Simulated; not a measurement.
`FC[Se][SiH3]` and `FCO[SiH3]` differ in one element.

PBE0-D4/def2-TZVP geometries, multiplicity 1. Each molecule was computed in one conformer, which needn't be the lowest.

Scalar relativity is left out up to krypton.

| property | `FC[Se][SiH3]` |
| --- | --- |
| HOMO–LUMO gap (B3LYP/def2-TZVPP) / eV | 6.33 |
| LUMO energy (PBE0/def2-TZVPP) / eV | -0.30 |
| HOMO–LUMO gap (PBE0/def2-TZVPP) / eV | 6.79 |
| HOMO energy (PBE/def2-TZVPP) / eV | -5.95 |
| size of the dipole moment (B3LYP/def2-TZVPP) / D | 1.35 |
| HOMO–LUMO gap (PBE/def2-TZVPP) / eV | 4.79 |

(1) Give the same properties after the change, and the shifts. (An estimate is asked.)

Answers

(1) Computed: 
| property | `FCO[SiH3]` | shift |
| --- | --- | --- |
| HOMO–LUMO gap (B3LYP/def2-TZVPP) / eV | 8.60 | 2.27 |
| LUMO energy (PBE0/def2-TZVPP) / eV | 0.20 | 0.50 |
| HOMO–LUMO gap (PBE0/def2-TZVPP) / eV | 9.03 | 2.24 |
| HOMO energy (PBE/def2-TZVPP) / eV | -7.27 | -1.32 |
| size of the dipole moment (B3LYP/def2-TZVPP) / D | 1.32 | -0.03 |
| HOMO–LUMO gap (PBE/def2-TZVPP) / eV | 6.59 | 1.80 |

With PBE0 the HOMO falls by 1.74 eV and the LUMO rises by 0.50 eV, so the gap widens by about 2.24 eV. PBE moves the HOMO by -1.32 eV and ωB97M-V by -1.95 eV. Dipoles are sizes alone; their direction can turn.

B3LYP here is the variant with VWN-RPA as its local correlation; programs differ in this.

Spin–orbit coupling is left out; it splits and shifts lone-pair levels of the heavy atoms by tenths of an eV.

Positive LUMOs are unbound, so they and the gaps depend on the basis.

Wall-clock times of runs on species here (9 atoms): PBE0-D4/def2-TZVPP single point (2 runs), 2.3 to 3.3 s each on 2 to 4 threads; wB97M-V/def2-TZVPP single point (2 runs), 7.5 to 13 s each on 2 to 4 threads; B97M-V/def2-TZVPP single point, 11 s on 2 threads; PBE0-D4/def2-TZVP relaxation (2 runs), 32 to 45 s each on 2 to 4 threads; PBE0-D4/def2-TZVP vibrational analysis, 2 min on 2 threads. They ran on AMD EPYC 7B13 or Arm Neoverse V1. The hosts were shared, and the program was a development build.
